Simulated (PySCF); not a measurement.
Some cells of this table were withheld.

```tsv
no.	species (SMILES)	atoms	electrons	dipole moment (D)	HOMO energy (eV)	LUMO energy (eV)	smallest rotational constant (GHz)
1	C#C[P@@](C)(=N[SiH3])C(F)(F)F	17	94	4.00	-7.39	-1.02	0.621
2	C#CP(C[SiH3])C(C)(C)C	24	86	1.62	-6.66	0.01	?
3	N#C[Si@@H]1[SiH2]CC[C@@H]1F	16	76	5.35	?	-0.86	0.876
4	C[Si@@H]1C=CO[C@H]1CCl	17	78	1.24	-6.78	0.14	?
5	F/C=C(/F)[C@H]([SiH3])C(Cl)(Cl)Cl	15	112	?	-7.53	-1.02	0.535
6	CCPCN(C)C	21	66	?	-5.82	0.79	0.913
```

Levels: PBE0/pcSseg-1 for dipole moment, HOMO energy and LUMO energy; GFN2-xTB for smallest rotational constant. Geometries: GFN2-xTB. Each SMILES stands for a single optimised conformer of the isolated species, non-relativistic unless stated. Electronic properties by PySCF.

Dipoles, sizes and rotational constants follow the conformer. The torsions of the flexible species, by atom-mapped SMILES:
- `[CH:1]#[C:2][P@@:3]([CH3:4])(=[N:5][SiH3:6])[C:7]([F:8])([F:9])[F:10]`: C2–P3–C7–F8 51°
- `[CH:1]#[C:2][P:3]([CH2:4][SiH3:5])[C:6]([CH3:7])([CH3:8])[CH3:9]`: C2–P3–C4–Si5 -79°, C2–P3–C6–C7 -53°
- `[CH3:1][Si@@H:2]1[CH:3]=[CH:4][O:5][C@H:6]1[CH2:7][Cl:8]`: O5–C6–C7–Cl8 180°
- `[F:1]/[CH:2]=[C:3](/[F:4])[C@H:5]([SiH3:6])[C:7]([Cl:8])([Cl:9])[Cl:10]`: C2–C3–C5–Si6 -112°, C3–C5–C7–Cl8 -163°
- `[CH3:1][CH2:2][PH:3][CH2:4][N:5]([CH3:6])[CH3:7]`: C1–C2–P3–C4 -163°, C2–P3–C4–N5 -174°, P3–C4–N5–C6 65°

The conformers of `N#C[Si@@H]1[SiH2]CC[C@@H]1F` aren't listed.

**Question.** What is the smallest rotational constant in row 2?

**Answer.** 0.639 GHz.

**Question.** What is the HOMO energy in row 3?

**Answer.** -8.20 eV.

**Question.** What is the smallest rotational constant in row 4?

**Answer.** 0.792 GHz.

**Question.** Row 5: the dipole moment?

**Answer.** 1.73 D.

**Question.** What is the dipole moment in row 6?

**Answer.** 0.74 D.

**Question.** In the completed table, which rows hold the lowest and the highest HOMO energy, and what is the mean?

**Answer.** Row 3 the lowest (-8.20 eV), row 6 the highest (-5.82 eV); the mean over the 6 rows is -7.06 eV.

**Question.** What is the HOMO–LUMO gap, row by row?

**Answer.** row 1: 6.37, row 2: 6.67, row 3: 7.34, row 4: 6.92, row 5: 6.51, row 6: 6.61 eV.

Time and hardware: 6 timed runs behind this (PBE0/pcSseg-1 NMR shielding; inputs of 15 to 24 atoms) took 37 s to 2 min of wall time each (median 58 s), on one thread of various AMD EPYC, Arm Neoverse and Intel Xeon processors (where recorded). Some hosts were shared with other jobs, which can slow a run.
